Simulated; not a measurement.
The gradient vanishes at this geometry of Si(OMe)4 (point group S4).

```xyz
21

C      0.4508    -0.2498     2.6843
O      0.2646     0.5644     1.5393
Si     0.0002     0.0007     0.0000
O      1.3291    -0.5951    -0.7974
C      2.3512     0.1948    -1.3806
O     -0.5306     1.3003    -0.8867
C     -1.4593     2.2703    -0.4336
O     -1.0628    -1.2667     0.1449
C     -1.3427    -2.2154    -0.8702
H      0.2970     0.3722     3.5903
H      1.4821    -0.6676     2.7251
H     -0.2684    -1.0976     2.7107
H      3.0593     0.5789    -0.6119
H      1.9363     1.0643    -1.9359
H      2.9254    -0.4363    -2.0902
H     -1.2453     2.5928     0.6088
H     -1.3973     3.1573    -1.0975
H     -2.5034     1.8856    -0.4707
H     -2.0357    -1.8010    -1.6369
H     -0.4179    -2.5553    -1.3856
H     -1.8327    -3.0965    -0.4063
```
Charge 0, spin multiplicity 1.

Task: Is this stationary point a minimum or a saddle point for PBE/def2-SVP, restricted? Give the evidence from the Hessian.

Result: Minimum. Vibrational wavenumbers (cm⁻¹): 40, 57, 71, 72, 75, 80, 82, 83, 113, 156, 156, 212, 252, 304, 383, 397, 397, 609, 796, 834, 834, 1117, 1121, 1122, 1131, 1137, 1138, 1138, 1138, 1168, 1173, 1173, 1179, 1412, 1414, 1415, 1418, 1425, 1425, 1425, 1425, 1428, 1429, 1429, 1429, 2933, 2933, 2933, 2936, 3012, 3012, 3012, 3013, 3041, 3041, 3042, 3042.
